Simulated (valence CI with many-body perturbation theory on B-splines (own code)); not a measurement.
Level structure of Sg CII

Level of theory: relativistic CI+MBPT: three valence electrons over a frozen Dirac-Fock core [He], radial functions for each j: 11 s, 11 p, 10 d, 8 f, 5 g, 2 h, with the one-electron correlation potential Σ1 (screened to all orders), the two-electron term Σ2, the three-electron term Σ3, Breit, model QED; selected single and double excitations, second order for the rest, scaled by the run's own slope (own B-spline code, finite nucleus).

No measured spectrum was set against this ion. As an estimate, large intervals hold to a few tenths of a per cent, small ones and those within an open d or f shell to about a per cent.

Levels 1 to 45 of 195, with energies above the lowest level, (2s^2 2p1/2) J=1/2. "Leading %" is the weight of the configuration and term that name the level; weights of strongly mixed levels are sums over their largest components and can fall short, so below about 35 % the name and the second component can differ from the true leading terms, or belong to a minority configuration. In the jj column 3d3/2^4 stands for four electrons in 3d with j = 3/2. Lifetimes count E1, E2, E3, M1 and M2 decay at the calculated energies, and are blank where another channel may lead or the interval is too uncertain; long ones can be off by a factor of two.

```
No.  Configuration  Term    J  E (eV)  Leading %      g  Lifetime              Leading jj
  1         2s2.2p   2P°  1/2       0        100  0.544                2s^2 2p1/2 (100 %)
  2         2s.2p2    4P  1/2     508         46  1.904   17.1 ps      2s 2p1/2^2 (100 %)
  3         2s2.2p   2P°  3/2    8442         99  1.256    167 fs       2s^2 2p3/2 (99 %)
  4         2s.2p2    4P  3/2    8787         89  1.568    122 fs  2s 2p1/2 2p3/2 (100 %)
  5         2s.2p2    2D  5/2    8826         66  1.242   8.49 ps  2s 2p1/2 2p3/2 (100 %)
  6         2s.2p2    2D  3/2    8963         60  0.932   1.62 fs  2s 2p1/2 2p3/2 (100 %)
  7         2s.2p2    2P  1/2    8967         67  1.274   1.55 fs  2s 2p1/2 2p3/2 (100 %)
  8            2p3   2P°  3/2    9475         50  1.259   2.16 fs    2p1/2^2 2p3/2 (99 %)
  9         2s.2p2    4P  5/2   17256         66  1.378   6.49 fs      2s 2p3/2^2 (100 %)
 10         2s.2p2    2S  1/2   17443         67  1.873   2.02 fs      2s 2p3/2^2 (100 %)
 11         2s.2p2    2P  3/2   17445         57  1.130   1.04 fs      2s 2p3/2^2 (100 %)
 12            2p3   4S°  3/2   17825         56  1.398   1.06 fs   2p1/2 2p3/2^2 (100 %)
 13            2p3   2D°  5/2   17839        100  1.113   1.08 fs   2p1/2 2p3/2^2 (100 %)
 14            2p3   2P°  1/2   17946        100  0.543   1.03 fs   2p1/2 2p3/2^2 (100 %)
 15            2p3   2P°  3/2   26362         50  1.252    706 as         2p3/2^3 (100 %)
 16         2s2.3s    2S  1/2   26383         98  1.952    501 as          2s^2 3s (98 %)
 17         2s2.3p   2P°  1/2   26537         96  0.624   11.5 fs       2s^2 3p1/2 (96 %)
 18       2s.2p.3s   4P°  1/2   26708         87  2.341    549 as      2s 2p1/2 3s (99 %)
 19       2s.2p.3s   4P°  3/2   26741         56  1.463    505 as     2s 2p1/2 3s (100 %)
 20       2s.2p.3s   2P°  1/2   26809         96  0.576    586 as      2s 2p1/2 3s (98 %)
 21       2s.2p.3p    4D  1/2   26833         72  0.201    888 as  2s 2p1/2 3p1/2 (100 %)
 22       2s.2p.3p    4D  3/2   26863         38  1.017    344 as  2s 2p1/2 3p1/2 (100 %)
 23       2s.2p.3p    4P  1/2   26969         44  1.835    561 as   2s 2p1/2 3p1/2 (99 %)
 24         2p2.3s    4P  1/2   27296         44  1.954    605 as       2p1/2^2 3s (98 %)
 25         2p2.3p   2P°  1/2   27406         48  0.615    227 as    2p1/2^2 3p1/2 (98 %)
 26         2s2.3p   2P°  3/2   29033         98  1.299   7.26 fs       2s^2 3p3/2 (98 %)
 27         2s2.3d    2D  3/2   29117         98  0.765    112 as       2s^2 3d3/2 (98 %)
 28       2s.2p.3p    4P  3/2   29356         32  1.378   1.92 fs  2s 2p1/2 3p3/2 (100 %)
 29       2s.2p.3p    2D  5/2   29391         43  1.267   8.32 fs  2s 2p1/2 3p3/2 (100 %)
 30       2s.2p.3p    2D  3/2   29402         42  1.197    890 as  2s 2p1/2 3p3/2 (100 %)
 31       2s.2p.3p    2P  1/2   29407         45  1.352    526 as  2s 2p1/2 3p3/2 (100 %)
 32       2s.2p.3d   4F°  3/2   29427         65  0.585    390 as  2s 2p1/2 3d3/2 (100 %)
 33       2s.2p.3d   2F°  5/2   29462         39  0.949    741 as  2s 2p1/2 3d3/2 (100 %)
 34       2s.2p.3d   2P°  3/2   29483         30  1.070   99.1 as  2s 2p1/2 3d3/2 (100 %)
 35       2s.2p.3d   4D°  1/2   29489         51  0.461   91.2 as  2s 2p1/2 3d3/2 (100 %)
 36         2s2.3d    2D  5/2   29665         98  1.168    142 as       2s^2 3d5/2 (98 %)
 37         2p2.3p   2P°  3/2   29921         36  1.293    749 as    2p1/2^2 3p3/2 (96 %)
 38       2s.2p.3d   4P°  5/2   29979         32  1.279    142 as  2s 2p1/2 3d5/2 (100 %)
 39         2p2.3d    2D  3/2   29989         44  0.764    693 as    2p1/2^2 3d3/2 (98 %)
 40       2s.2p.3d   2F°  7/2   30014         43  1.183    144 as  2s 2p1/2 3d5/2 (100 %)
 41       2s.2p.3d   2F°  5/2   30030         43  1.060    142 as  2s 2p1/2 3d5/2 (100 %)
 42       2s.2p.3d   2P°  3/2   30040         39  1.150    143 as   2s 2p1/2 3d5/2 (97 %)
 43         2p2.3d    2D  5/2   30543         38  1.169    142 as    2p1/2^2 3d5/2 (98 %)
 44       2s.2p.3s   4P°  5/2   35185        100  1.520    775 as     2s 2p3/2 3s (100 %)
 45       2s.2p.3s   2P°  3/2   35237         73  1.343    428 as     2s 2p3/2 3s (100 %)
```

The ionisation energy to 2s2 1S_0 of the next ion comes out as 45678 eV (NIST: 45700 ± 500 eV (theoretical)). All 195 levels together are meant to be complete up to 41175 eV.

Cost: the calculation behind this needed 1.8 min of wall time on one thread of Intel Xeon Platinum 8259CL (Skylake/Cascade Lake). The host was shared, so the time is rough.
